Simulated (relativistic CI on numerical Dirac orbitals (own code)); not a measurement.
## Level scheme of Og XLVIII

Method of calculation: Dirac-Coulomb-Breit CI, KLI orbitals optimised for each configuration, QED by a radiative potential, unscaled Slater integrals (own radial code, finite nucleus).

Configurations in the expansion (outside the closed core [Kr] 4d10 4f14): 5s2 5p6 5d3, 5s2 5p6 5d2 5f, 5s2 5p5 5d4, 5s2 5p6 5d2 5g, 5s2 5p6 5d2 6s, 5s2 5p5 5d3 5f, 5s 5p6 5d4, 5s2 5p6 5d 5f 6s, 5s2 5p5 5d3 5g, 5s2 5p6 5d2 6p, 5s2 5p6 5d 5f 5g, 5s 5p6 5d3 5f, 5s2 5p6 5d2 6d, 5s 5p6 5d3 5g, 5s2 5p6 5d2 7s, 5s2 5p6 5d2 6g, 5s2 5p6 5d2 7d, 5s2 5p6 5d2 8s, 5s2 5p6 5d 5f2, 5s2 5p6 5f3, 5s2 5p6 5f2 5g, 5s2 5p6 5f2 6s, 5s2 5p5 5d 5f3, 5s2 5p6 5d 6s2, 5s2 5p6 5f 6s2, 5s2 5p6 5g 6s2, 5s2 5p5 5d 5f 6s2, 5s 5p6 5d2 6s2, 5s 5p6 5d 5f 6s2, 5s 5p6 5d 5g 6s2, 5s 5p5 5d2 5f 6s2. Double excitations out of closed p, d and f shells are left out; levels of such configurations are missing from the list, as are those of other unlisted configurations, and high levels can miss mixing partners. These lack a partner that the ground configuration has and come out too high: 5s2 5p5 5d3 5g, 5s2 5p6 5d2 6p, 5s 5p6 5d3 5f, 5s2 5p6 5d2 6d, 5s 5p6 5d3 5g.

The lowest level is 5s2 5p6 5d3 2D_3/2, with 42 % of that term; Hund's rules for 5s2 5p6 5d3 give 4F with J = 3/2, of which the calculation keeps J, while another term leads.

| No. | Configuration | Term | J | E (eV) | % | Lifetime (s) |
| --- | --- | --- | --- | --- | --- | --- |
| 1 | 5s2 5p6 5d3 | 2D | 3/2 | 0.000 | 42 |  |
| 2 | 5s2 5p6 5d3 | 4F | 5/2 | 52.389 | 78 | 6.25e-07 |
| 3 | 5s2 5p6 5d3 | 4P | 3/2 | 54.284 | 38 | 8.06e-07 |
| 4 | 5s2 5p6 5d3 | 2H | 9/2 | 56.277 | 50 |  |
| 5 | 5s2 5p6 5d3 | 4P | 1/2 | 56.424 | 55 | 2.12e-06 |
| 6 | 5s2 5p6 5d3 | 2G | 7/2 | 56.484 | 50 | 1.49e-04 |
| 7 | 5s2 5p6 5d3 | 2D | 5/2 | 65.430 | 52 | 8.81e-06 |
| 8 | 5s2 5p6 5d3 | 4F | 7/2 | 108.098 | 73 | 3.71e-07 |
| 9 | 5s2 5p6 5d3 | 4F | 9/2 | 110.168 | 47 | 6.25e-07 |
| 10 | 5s2 5p6 5d3 | 4P | 3/2 | 111.716 | 40 | 3.45e-07 |
| 11 | 5s2 5p6 5d3 | 4P | 5/2 | 112.775 | 49 | 5.78e-07 |
| 12 | 5s2 5p6 5d3 | 2P | 1/2 | 112.834 | 55 | 5.00e-07 |
| 13 | 5s2 5p6 5d3 | 2H | 11/2 | 113.637 | 99 | 1.65e-06 |
| 14 | 5s2 5p6 5d3 | 2F | 7/2 | 116.646 | 73 | 1.29e-06 |
| 15 | 5s2 5p6 5d3 | 2F | 5/2 | 116.815 | 45 | 1.01e-06 |
| 16 | 5s2 5p6 5d3 | 2D | 3/2 | 124.686 | 85 | 7.55e-07 |
| 17 | 5s2 5p6 5d3 | 2G | 9/2 | 165.968 | 46 | 3.30e-07 |
| 18 | 5s2 5p6 5d3 | 2P | 3/2 | 170.712 | 46 | 3.19e-07 |
| 19 | 5s2 5p6 5d3 | 2D | 5/2 | 174.677 | 57 | 2.89e-07 |
| 20 | 5p5 5d4(3P) | 4P° | 3/2 | 190.492 | 20 | 3.99e-11 |
| 21 | 5p5 5d4(3P) | 4D° | 5/2 | 239.564 | 28 | 4.29e-11 |
| 22 | 5p5 5d4(5D) | 4P° | 1/2 | 243.171 | 27 | 2.52e-11 |
| 23 | 5p5 5d4(1D) | 2F° | 7/2 | 243.669 | 24 | 4.68e-11 |
| 24 | 5p5 5d4(3P) | 2D° | 3/2 | 243.757 | 26 | 4.60e-11 |
| 25 | 5p5 5d4(3F) | 4F° | 9/2 | 243.837 | 27 | 5.05e-11 |
| 26 | 5p5 5d4(1G) | 2H° | 11/2 | 246.168 | 30 | 8.61e-11 |
| 27 | 5p5 5d4(1G) | 2G° | 7/2 | 246.942 | 22 | 3.18e-11 |
| 28 | 5p5 5d4(1G) | 2F° | 5/2 | 248.885 | 24 | 4.08e-11 |
| 29 | 5p5 5d4(3F) | 4D° | 3/2 | 250.824 | 21 | 2.99e-11 |
| 30 | 5p5 5d4(3F) | 4D° | 5/2 | 251.878 | 23 | 3.53e-11 |
| 31 | 5p5 5d4(3F) | 2G° | 9/2 | 253.462 | 32 | 7.87e-11 |
| 32 | 5p5 5d4(3D) | 2F° | 7/2 | 254.647 | 25 | 5.36e-11 |
| 33 | 5p5 5d4(1G) | 2F° | 5/2 | 258.516 | 33 | 1.38e-12 |
| 34 | 5p5 5d4(1F) | 2D° | 3/2 | 262.693 | 33 | 1.04e-12 |
| 35 | 5p5 5d4(5D) | 4D° | 1/2 | 263.127 | 33 | 6.45e-13 |
| 36 | 5d2(3F) 5f | 4H° | 7/2 | 286.368 | 43 | 6.11e-10 |
| 37 | 5d2(3F) 5f | 4I° | 9/2 | 287.078 | 55 | 5.15e-10 |
| 38 | 5p5 5d4(5D) | 6D° | 7/2 | 292.692 | 30 | 4.34e-11 |
| 39 | 5p5 5d4(5D) | 6D° | 9/2 | 293.649 | 27 | 7.60e-11 |
| 40 | 5p5 5d4(5D) | 6D° | 3/2 | 294.856 | 22 | 3.21e-11 |
| 41 | 5p5 5d4(5D) | 4P° | 1/2 | 295.660 | 34 | 1.88e-11 |
| 42 | 5p5 5d4(3F) | 4G° | 11/2 | 296.389 | 34 | 1.02e-10 |
| 43 | 5d2(1D) 5f | 2P° | 1/2 | 296.445 | 38 | 4.11e-13 |
| 44 | 5p5 5d4(3D) | 4D° | 7/2 | 296.925 | 28 | 5.90e-11 |
| 45 | 5p5 5d4(5D) | 4F° | 5/2 | 296.929 | 19 | 4.77e-11 |

Energies count from the lowest computed level; ° marks odd parity; lifetimes are radiative, by E1, M1, E2, M2, E3 decay to levels of this space only; some are left blank where a channel outside the calculation adds to the decay or the decay crosses a small, uncertain gap. Percentages are summed over parent terms; the parents shown are those of the largest component, closed shells are left out there.

The mean weight of the leading LS term, summed over parents, in these 45 levels is 41 %, and that of the leading jj configuration (from the same eigenvectors) 96 %, so jj coupling describes them better and the LS labels are nominal.

At this charge energies of transitions that change n are usually good to better than 1 %, and those within a shell (Δn = 0) to a few per cent.

LS names give the leading component of a level, which can be under half, so a name can repeat, a term be missing and a line seem to break the LS rules.

Timing: the calculation behind this took 14 s on one thread of AMD EPYC 7R43 (Zen 3). The host was shared with other jobs.
